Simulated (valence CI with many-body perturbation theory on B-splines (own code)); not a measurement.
## Lr I in three bases

Calculated by valence CI with perturbative core correlation (CI+MBPT): three valence electrons over a frozen Dirac-Fock core [Rn] 5f14, radial functions for each j: 7 s, 7 p, 8 d, 6 f, 4 g, 1 h, with the one-electron correlation potential Σ1, the two-electron term Σ2, the three-electron term Σ3, Breit, model QED; selected CI, second order for the rest, scaled by the run's own slope (own B-spline code, finite nucleus).

With an open or low-lying d shell, typical errors are a few hundred cm⁻¹, and configurations can be misplaced against each other by 1,000 to 3,000.

The reference run has the lowest level 7s²7p ²P°_1/2 and an ionisation energy of 4.98099 eV. Its largest variational space holds 11549 state functions.

Names give the largest LS component (configuration and term), which can be under half, so a name can repeat, a term be missing and a line seem to break the LS rules; names also repeat where a configuration has a term twice.

Changed runs:
A. basis 6 s, 6 p, 5 d, 5 f, 1 g
B. basis 5 s, 5 p, 4 d, 4 f

Excitation energies of the reference run in cm⁻¹, and shifts in cm⁻¹:

| Level | Reference | A | B |
| --- | --- | --- | --- |
| 6d7s² ²D_3/2 | 876 | +149 | +328 |
| 6d7s² ²D_5/2 | 4441 | +124 | +309 |
| 7s²7p ²P°_3/2 | 8647 | -25 | -43 |
| 6d7s7p ⁴F°_3/2 | 19815 | +83 | +154 |
| 7s²8s ²S_1/2 | 20596 | -65 | -95 |
| 6d7s7p ⁴F°_5/2 | 22069 | +89 | +170 |
| 7s7p² ⁴P_1/2 | 23964 | +110 | +104 |
| 6d²7s ⁴F_3/2 | 24300 | +228 | +391 |
| 6d²7s ⁴F_5/2 | 25265 | +221 | +387 |
| 6d7s7p ⁴D°_1/2 | 25375 | +44 | +141 |
| 6d7s7p ⁴D°_3/2 | 26105 | +67 | +183 |
| 6d7s7p ⁴F°_7/2 | 26716 | +74 | +166 |
| Ionisation energy (eV) | 4.98099 | -0.00899 | -0.01630 |

Time and hardware: 3 timed runs behind this took 84 s to 1.8 min of wall time each, on one thread of Arm Neoverse V2. The hosts were shared with other jobs, which can slow a run.
